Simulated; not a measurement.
The krypton ion Kr2+, configuration [Ar] 3d10 4s1 4p4 4f1 (not the ground configuration). Method: non-relativistic Kohn-Sham, HCTH/407, spin-unpolarised, spherical densities, point nucleus; computed with a radial shooting solver on a logarithmic mesh with Libxc functionals.

Normalised radial functions P(r) = r R(r), r in bohr:

r,4p
0.004632,0.0035
0.006278,0.0063
0.00844,0.0109
0.01144,0.0189
0.01538,0.0319
0.02084,0.0531
0.02825,0.0852
0.03798,0.1289
0.05147,0.1843
0.0692,0.2378
0.09379,0.2667
0.1261,0.2313
0.1709,0.0947
0.2298,-0.1276
0.3114,-0.3558
0.422,-0.4232
0.5674,-0.2202
0.769,0.2164
1.034,0.6554
1.401,0.8744
1.884,0.7525
2.553,0.4231
3.432,0.1579
4.652,0.0325
6.305,0.0032
8.476,0.0001
11.49,0.0000
15.44,0.0000

4p: eigenvalue -38.450 eV, 2 radial nodes at r = 0.196, 0.670 bohr, <r> = 1.66 bohr, 90 % of the charge inside 2.45 bohr.

Run time: the run behind this took 0.12 s of wall time on one thread (processor not recorded).
